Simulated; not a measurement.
**Molecular dynamics of ClH₅OSi₂**

Input:

```yaml
crystal:
  periodic: [false, false, false]
  atoms:
    - { symbol: Si, position_ang: [0.056435, 0.020869, 0.045826] }
    - { symbol: Cl, position_ang: [0.235022, 0.61107, 2.034193] }
    - { symbol: H, position_ang: [1.398428, 0.148574, -0.588378] }
    - { symbol: H, position_ang: [-0.961332, 0.925084, -0.573279] }
    - { symbol: O, position_ang: [-0.408978, -1.560358, -0.063256] }
    - { symbol: Si, position_ang: [-1.689056, -2.524987, 0.439242] }
    - { symbol: H, position_ang: [-1.545553, -2.870139, 1.889455] }
    - { symbol: H, position_ang: [-2.994077, -1.814098, 0.226733] }
    - { symbol: H, position_ang: [-1.65229, -3.771314, -0.385737] }
basis:
  gaussian: { orbitals: "6-31G*" }
hamiltonian:
  xc: pbe
  dispersion: d4
md:
  timestep: 0.5
  n_steps: 150
  ensemble: nve
  temperature: 2000.0
  initial_velocities: maxwell_boltzmann
  seed: 872803
```

Command:

```bash
$ dft run input.yaml --threads 1 --pin off --max-ram 2048MiB --backend cpu --events-out ev --progress --plain --runs-dir out
```

It starts from a relaxed structure.

Output, in part (step lines, the closing report, with atoms numbered from 0):

```
md step     0: t =     0.00 fs  T =  2000.0 K  F+E_penalty+E_count = -30392.37135227 eV  E_kin = 1.809640 eV  conserved = -30390.56171228 eV  (25 SCF iters)
[... lines left out ...]
Total energy: -30391.50771052 eV, -1116.8673082578 hartree
Atom 0 at     0.198705     0.020413     0.014960 Å, force     0.739669    -2.578919    -1.132875 eV/Å
Atom 1 at    -0.002281     0.278011     1.957790 Å, force    -0.040493     0.849785     2.316224 eV/Å
Atom 2 at     1.629286    -0.232152    -0.204667 Å, force     0.437137    -0.030777    -0.231625 eV/Å
Atom 3 at    -0.279053     1.114486    -0.680422 Å, force    -0.858528     2.032699    -1.241593 eV/Å
Atom 4 at    -0.692993    -1.352706    -0.423980 Å, force     1.286024     2.340503    -0.472807 eV/Å
Atom 5 at    -1.438200    -2.234596     0.711891 Å, force    -2.028721    -2.430951     1.860871 eV/Å
Atom 6 at    -1.622344    -1.934053     2.253915 Å, force     0.340482     0.159414    -1.268931 eV/Å
Atom 7 at    -2.839526    -2.451939     0.220613 Å, force    -0.047847     0.071237     0.007201 eV/Å
Atom 8 at    -0.742955    -3.539081     0.655152 Å, force     0.172275    -0.412991     0.163536 eV/Å
Dipole moment:     0.129289     0.239245    -0.077399 e Å
```

The steps, from the saved trajectory:

```
time (fs)  T (K)  potential energy less start (eV)  conserved less start (meV/atom)
        0   2000                             0.000                             0.00
      2.5   1598                             0.366                             0.33
        5   1280                             0.655                             0.32
      7.5   1191                             0.734                             0.23
       10    940                             0.961                             0.26
     12.5    821                             1.071                             0.47
       15   1248                             0.681                             0.08
     17.5   1201                             0.726                             0.26
       20   1155                             0.769                             0.41
     22.5   1521                             0.435                             0.17
       25   1540                             0.417                             0.16
     27.5   1286                             0.650                             0.46
       30   1472                             0.479                             0.12
     32.5   1255                             0.676                             0.19
       35    841                             1.053                             0.46
     37.5    939                             0.962                             0.21
       40    854                             1.039                             0.18
     42.5    520                             1.343                             0.48
       45    753                             1.130                             0.21
     47.5    898                             0.998                             0.15
       50    721                             1.162                             0.45
     52.5    947                             0.955                             0.18
       55    957                             0.945                             0.18
     57.5    690                             1.189                             0.40
       60    854                             1.039                             0.23
     62.5    959                             0.943                             0.14
       65    811                             1.079                             0.39
     67.5   1018                             0.890                             0.19
       70   1032                             0.878                             0.23
     72.5    904                             0.994                             0.33
       75   1048                             0.864                             0.24
```

The run went to its last step. The conserved energy stayed within 0.51 meV per atom of its start (net change 0.24 meV per atom), so the integration is sound. Over the second half the temperature averaged 0.43 of the 2000 K drawn at the start: a run that starts near a minimum puts about half its kinetic energy into the potential. A run of 0.075 ps of so small a system gives no equilibrium averages.

The same pairs are bonded in the first frame and the last. Pairs count as bonded within 1.25 times the sum of covalent radii (0.12 Å more for H–H).

Last frame:

```xyz
9
Properties=species:S:1:pos:R:3
Si 0.199 0.020 0.015
Cl -0.002 0.278 1.958
H 1.629 -0.232 -0.205
H -0.279 1.115 -0.680
O -0.693 -1.353 -0.424
Si -1.438 -2.235 0.712
H -1.622 -1.934 2.254
H -2.840 -2.452 0.221
H -0.743 -3.539 0.655
```

The run took 7.7 min on 1 thread of Arm Neoverse V2 (shared host), peak memory 0.13 GiB.
